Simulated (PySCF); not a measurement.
# Computed vibrations of [Ra(NH3)3]2+

[Ra(NH3)3]2+ (singlet). PySCF 2.14.0, RKS PBE0, Ra CRENBL with ECP78, N def2-SVP, H def2-SVP; non-relativistic Hamiltonian with scalar-relativistic core potentials where named; density fitting; no spin-orbit coupling. Central differences of gradients.

```xyz
13

Ra    0.0000    0.0000    0.0000
N     2.9124   -0.0002    0.0000
H     3.3487   -0.4646    0.8043
H     3.3487   -0.4646   -0.8043
H     3.3477    0.9290    0.0000
N    -1.4560    2.5223    0.0000
H    -1.2720    3.1324    0.8043
H    -1.2720    3.1324   -0.8043
H    -2.4784    2.4346    0.0000
N    -1.4563   -2.5221    0.0000
H    -2.0767   -2.6678    0.8043
H    -2.0767   -2.6678   -0.8043
H    -0.8693   -3.3637    0.0000
```

Run from Python with OMP_NUM_THREADS=2. Where DIIS fails, smearing, a level shift and second-order steps follow.
It took 2.2 min on 2 threads of Arm Neoverse N1, with other jobs on the host.

(1) What are the harmonic wavenumbers and infrared intensities?

(2) Is this a minimum?

## Answers

(1) Modes are labelled in C3h; negative numbers are unstable modes, those under 60 cm⁻¹ near the noise; a finer grid moves soft modes by up to 10 cm⁻¹.
| cm⁻¹ | km/mol | symmetry |
| --- | --- | --- |
| -48 | – | e'' |
| -48 | – | e'' |
| -46 | – | a'' |
| -24 | – | a'' |
| 35 | 3.6 | e' |
| 35 | 3.6 | e' |
| 230 | 0.0 | a' |
| 233 | 5.6 | e' |
| 233 | 5.6 | e' |
| 482 | 0.0 | a' |
| 493 | 0.0 | e'' |
| 493 | 0.0 | e'' |
| 501 | 199.2 | a'' |
| 507 | 92.8 | e' |
| 507 | 92.8 | e' |
| 1317 | 193.9 | e' |
| 1317 | 193.9 | e' |
| 1319 | 0.0 | a' |
| 1650 | 43.3 | e' |
| 1650 | 43.3 | e' |
| 1650 | 85.5 | a'' |
| 1651 | 0.0 | a' |
| 1651 | 0.0 | e'' |
| 1651 | 0.0 | e'' |
| 3459 | 69.9 | e' |
| 3459 | 69.9 | e' |
| 3460 | 0.0 | a' |
| 3552 | 0.0 | e'' |
| 3552 | 0.0 | e'' |
| 3552 | 169.1 | a'' |
| 3553 | 0.0 | a' |
| 3553 | 83.3 | e' |
| 3553 | 83.3 | e' |

(2) Probably not: 3 unstable, though so soft as to be near the noise (and 1 more above −25 cm⁻¹, within the noise); the lowest moves the atoms so:
```
Ra   0.00  0.00  0.00
N    0.00  0.00  0.02
H   -0.01 -0.21 -0.10
H    0.01  0.21 -0.10
H    0.00  0.00  0.27
N    0.00  0.00 -0.02
H    0.17  0.10 -0.14
H   -0.17 -0.10 -0.14
H    0.00  0.00  0.20
N    0.00  0.00  0.00
H    0.35 -0.20  0.24
H   -0.35  0.20  0.24
H    0.00  0.00 -0.47
```
